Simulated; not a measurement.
Relaxed structures of CH$_{4}$AlNS, singlet (PBE0-D4/def2-TZVP; forces vanish, vibrations not checked; lower isomers may exist, and structures with a doubtful reference or unclear bonds are left out; Å). Computed with an electronic-structure code (basis: def2-TZVPP); correlated methods freeze the cores.

(1) Rank them by CCSD(T) energy, lowest first, and give each one's height above the lowest. Links in brackets join atoms within 1.22 times the sum of their covalent radii (1.1 for two metals). (Judge from chemistry; the value comes from the calculation.)
A.
CH₄AlNS ([SH][C]1[NH][AlH2]1)
```
8
angstrom
S -0.8903 1.9357 -0.6972
Al 1.1589 -0.5897 0.9286
C -0.0959 0.5712 -0.0711
N -0.3304 -0.6845 -0.2740
H -1.8304 1.3277 -1.4623
H 2.5771 -0.8596 0.2790
H 0.8268 -0.8832 2.4483
H -1.0745 -1.0285 -0.8782
```
B.
CH₄AlNS ([SH][Al]1[CH2][NH]1)
```
8
angstrom
S -1.0229 2.5872 -0.7964
Al -0.1421 0.7298 -0.1067
C 0.9395 -0.5883 0.7515
N -0.1954 -0.9850 -0.1685
H -1.9308 1.9246 -1.5373
H 1.9404 -0.8502 0.4004
H 0.8108 -0.8655 1.8004
H -0.3996 -1.9527 -0.3434
```
C.
CH₄AlNS ([SH][N]1[CH2][AlH]1)
```
8
angstrom
S -1.1648 1.6669 -0.1226
Al -0.3342 -1.5903 -0.2069
C 0.8070 -0.2187 0.5086
N -0.4852 0.1426 -0.1732
H -0.4376 2.2816 -1.0847
H 1.6997 0.1486 -0.0029
H 0.8420 0.0201 1.5749
H -1.0318 -2.9475 -0.5830
```

The T1 diagnostic stays at or below 0.016.

Results:

(1) Computed: B (0.0 kJ/mol), A (61.6 kJ/mol), C (185.9 kJ/mol). Heights count from the lowest.

For scale, one of the runs: CCSD(T)/def2-TZVPP, 202 basis functions, launched by `dft run in.yaml --threads 2 --pin off --events-out ev --progress --plain --max-ram 4352MiB`. The run took 43 s on 2 CPU threads of an AMD EPYC 7B13 (shared host), with 2.4 GiB of host memory at its peak.
